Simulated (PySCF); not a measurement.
PySCF was given this input:
```python
from pyscf import gto, scf, dft

mol = gto.Mole()
mol.atom = '''
    C    -0.000000   -0.000000   -0.600338
    N     0.000000    0.000000    0.532667
    H    -0.000000   -0.000000   -1.674882
    H     0.000000    0.000000    1.548240
'''
mol.basis = 'cc-pvtz'
mol.charge = 1
mol.spin = 0
mol.verbose = 4
mol.build()

mf = dft.RKS(mol)
mf.xc = 'pbe0'
mf.kernel()
```

### Question
Estimate the number of basis functions that PBE0/cc-pVTZ run with PySCF returns for this input.

### Answer
88

### Question
What nuclear repulsion energy does PBE0/cc-pVTZ give?

### Answer
29.5385 Eh

### Question
What HOMO-LUMO gap does PBE0/cc-pVTZ give?

### Answer
11.52 eV

### Question
Estimate the HOMO energy that PBE0/cc-pVTZ returns for this input.

### Answer
-19.64 eV

### Question
Predict the Mulliken (on the basis functions themselves) charges in atom order from PBE0/cc-pVTZ.

### Answer
C1 0.26, N2 0.12, H3 0.30, H4 0.32

### Question
What total energy does PBE0/cc-pVTZ give?

### Answer
-93.6253 Eh
